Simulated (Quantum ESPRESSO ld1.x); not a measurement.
Po, 84 electrons, occupied as [Hg] 6p4. All-electron calculation, scalar-relativistic Kohn-Sham, Slater X-alpha with alpha = 1, spin-unpolarised, spherical densities, point nucleus. Program: ld1.x of Quantum ESPRESSO 7.5.

Radial electron density D(r) = 4 pi r^2 rho(r):

```
   r/bohr * D(r) (the largest magnitude, 161, reaches the edge; | marks zero)
 0.001278 |      *
 0.001731 |         *
 0.002347 |              *
  0.00318 |                    *
  0.00431 |                          *
 0.005841 |                                 *
 0.007916 |                                      *
  0.01073 |                                       *
  0.01454 |                                     *
  0.01971 |                                   *
  0.02671 |                                       *
   0.0362 |                                                 *
  0.04905 |                                                      *
  0.06648 |                                               *
   0.0901 |                                           *
   0.1221 |                                                  *
   0.1655 |                                            *
   0.2243 |                              *
    0.304 |                                  *
    0.412 |                             *
   0.5583 |              *
   0.7567 |         *
    1.026 |      *
     1.39 |  *
    1.884 | *
    2.553 |*
     3.46 *
    4.689 *
    6.355 *
    8.612 *
```

D(r) has 4 maxima, at r = 0.0101, 0.0479, 0.132, 0.337 bohr, and minima at 0.0199, 0.0852, 0.239 bohr, inside which lie 1.87, 10.99, 30.09 electrons.

Time and hardware: the calculation behind this needed 0.78 s of wall time on one thread (processor not recorded).
